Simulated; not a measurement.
NbSe(SMe)3 (C₃H₉NbS₃Se). Total charge 0; singlet. Geometry PBE-D4/def2-SVP, basis def2-TZVP.

| run | HOMO (eV) | LUMO (eV) |
| --- | --- | --- |
| A | -5.98 | -3.32 |
| B | -6.24 | -3.30 |
| C | -5.81 | -3.16 |
| D | -6.33 | -3.25 |
| E | -6.85 | -2.82 |
| F | -7.08 | -2.68 |

In the def2 sets Nb takes a core potential; there is no spin–orbit coupling. B3LYP takes the VWN-RPA correlation.

The runs used B3LYP, B97M-V, BLYP, PBE, PBE0, r2SCAN. Estimate which is which.

A PBE (0 % exact exchange); B r2SCAN (0 % exact exchange); C BLYP (0 % exact exchange); D B97M-V (0 % exact exchange); E B3LYP (20 % exact exchange); F PBE0 (25 % exact exchange). Exact exchange lowers occupied and raises empty levels; among semilocal functionals meta-GGAs tend to open the gap a little, and such runs are hard to tell apart. The gap grows from 2.65 eV (BLYP) to 4.40 eV (PBE0).

Time and hardware: 6 timed runs behind this (inputs of 17 atoms) took 9.1 to 43 s of wall time each (median 24 s), on 4 threads of Intel Xeon at 2.5 GHz. The hosts were shared with other jobs. The program was a development build.
